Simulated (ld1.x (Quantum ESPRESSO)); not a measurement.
## PBEsol RRKJ dataset for erbium (Er), scalar-relativistic all-electron reference.

ld1.x (Quantum ESPRESSO) 7.5 was run on this input:

```
&input
   title='Er', zed=68., rel=1, dft='PBESOL', iswitch=3,
   config='[Xe] 4f12 5d0 6s2 6p0',
   nld=4, rlderiv=4.20, eminld=-4.0, emaxld=5.0, deld=0.02
 /
 &inputp
   pseudotype=2, tm=.false., lloc=3,
   nlcc=.true., rcore=0.50,
   file_pseudopw='Er.UPF', file_wfcaegen='ae.wfc', file_wfcncgen='nc.wfc', file_beta='beta', file_chi='chi'
 /
4
6S  1  0   2.00   0.00  3.55  3.55  0.0
5P  2  1   6.00   0.00  2.15  2.15  0.0
5D  3  2   0.00   0.00  3.85  3.85  0.0
4F  4  3  12.00   0.00  0.65  0.65  0.0
 &test
   configts(1)='4f12 5p6 5d0 6s2 6p0'
 /
```

Command:

```bash
ld1.x < Er.in > Er.out
```

Output (shortened: banner, matrices, multipoles, cross overlaps and the repeated all-electron block are left out):

```
[... start of the log left out ...]
     s(3P/3P) =  1.000000  <r> =   0.2246  <r2> =    0.0585  r(max) =   0.2030
     s(4S/4S) =  1.000000  <r> =   0.5082  <r2> =    0.2917  r(max) =   0.4750
     s(4P/4P) =  1.000000  <r> =   0.5392  <r2> =    0.3309  r(max) =   0.4931
     s(3D/3D) =  1.000000  <r> =   0.2038  <r2> =    0.0488  r(max) =   0.1662
     s(5S/5S) =  1.000000  <r> =   1.2529  <r2> =    1.7701  r(max) =   1.1113
     s(5P/5P) =  1.000000  <r> =   1.4969  <r2> =    2.5603  r(max) =   1.2751
     s(4D/4D) =  1.000000  <r> =   0.5839  <r2> =    0.3960  r(max) =   0.5120
     s(4F/4F) =  1.000000  <r> =   0.8326  <r2> =    0.9766  r(max) =   0.5120
     s(5D/5D) =  1.000000  <r> =   3.6254  <r2> =   17.2824  r(max) =   2.1022
     s(6S/6S) =  1.000000  <r> =   4.0003  <r2> =   18.2613  r(max) =   3.3804
     s(6P/6P) =  1.000000  <r> =   5.8299  <r2> =   39.4844  r(max) =   4.6786

     ------------------------ End of All-electron run ------------------------

     --------------------- Generating NC pseudopotential ---------------------

      Generating local pot.: lloc=3, matching radius rcloc =   0.6500

      Computing core charge for nlcc:

       r > 0.51 : true rho core
       r < 0.51 : rho core = a sin(br)/r    a= 104.48  b=   4.31

      Integrated core pseudo-charge :  24.18
     Message from routine compute phi:
     negative determinant

      ld=  -0.045108 f2ae  0.164212 faenor  0.410144
           0        1268        1267   100.03221607184246

 %%%%%%%%%%%%%%%%%%%%%%%%%%%%%%%%%%%%%%%%%%%%%%%%%%%%%%%%%%%%%%%%%%%%%%%%%%%%%%
     Error in routine compute_chi (1):
     n is too large
 %%%%%%%%%%%%%%%%%%%%%%%%%%%%%%%%%%%%%%%%%%%%%%%%%%%%%%%%%%%%%%%%%%%%%%%%%%%%%%

     stopping ...
```

The run stopped because the Bessel-function wave could not be built (negative determinant in compute_phi), and the routine for χ then failed on it.

The run took about 0.2 s on one core of a shared server CPU.
